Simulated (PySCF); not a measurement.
Ligand exchange on a metal centre used in film growth or etching (Zn Cl-N(CH3)2). Isolated molecules, 0 K electronic values unless said otherwise. One relaxed conformer stands for each flexible species; it need not be the lowest.

Level of theory: PySCF with TPSSh-D3(BJ)/def2-TZVP // TPSS-D3(BJ)/def2-SVP. 

```csv
species,HOMO (eV),charge on the central atom (Mulliken) (e)
0 of 2 Cl replaced by N(CH3)2 ([Zn(Cl)2]),-8.39,0.62
1 of 2 Cl replaced by N(CH3)2 ([Zn(Cl)(N(CH3)2)]),-5.47,0.39
2 of 2 Cl replaced by N(CH3)2 ([Zn(N(CH3)2)2]),-5.03,0.16
```
